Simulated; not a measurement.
Reactions of `C[SiH](O)O`.

Gas-phase electronic energies from the program, PBE0-D4/def2-TZVP geometries. CCSD(T)/CBS adds triple-zeta CCSD(T) − MP2 to the extrapolated MP2 energy (def2 sets, frozen cores). This one scheme is used for every species, atoms too. DFT in def2-TZVPP. Open shells (•) are unrestricted, without spin–orbit coupling. Spin–orbit coupling would lower the free atoms: a little for F. For Br outer-core shells are correlated without core-valence functions, so the limit isn't a true one: a few kJ/mol of doubt a bond, and 10 to 20 or more in all where bonds break to atoms. Scalar relativity is left out up to krypton. Each species was taken in one conformer, which may not be the lowest.

```tsv
reaction	r2SCAN-D4 (kJ/mol)	B2PLYP (kJ/mol)	CCSD(T)/CBS(def2) (kJ/mol)
`C[SiH](O)O` + F• → `[CH2][SiH](O)O`• + H–F	-136	-128	-136
`C[SiH](O)O` + HBr → `C[SiH](O)Br` + H₂O	5	10	1
`C[SiH](O)O` + `[SiH3]`• → `[CH2][SiH](O)O`• + SiH₄	54	53	53
`C[SiH](O)O` + `N[SiH](Cl)Cl` → `O[SiH](O)N[SiH](Cl)Cl` + CH₄	-80	-77	-80
`C[SiH](O)O` + `[SiH3]S` → `O[SiH](O)S[SiH3]` + CH₄	-77	-70	-73
`C[SiH](O)O` + CH₃OH → `CO[SiH](C)O` + H₂O	1	2	-2
`C[SiH](O)O` + `Cl[SiH2]Cl` → `O[SiH](O)[SiH](Cl)Cl` + CH₄	7	14	12
```

Largest T1 diagnostic: 0.015, for `[SiH3]`•.

Wall-clock times of runs on species here (2 to 13 atoms): PBE0-D4/def2-TZVPP single point (17 runs), 0.15 to 13 s each on 2 to 4 threads, plus one NVIDIA H100 GPU for 3 of the runs; PBE0-D4/def2-TZVP vibrational analysis (13 runs), 0.8 s to 2.9 min each on 2 to 4 threads. They ran on AMD EPYC 7R13 or AMD EPYC 9R45 (where recorded). Some hosts and some GPUs were shared, and the program was a development build.
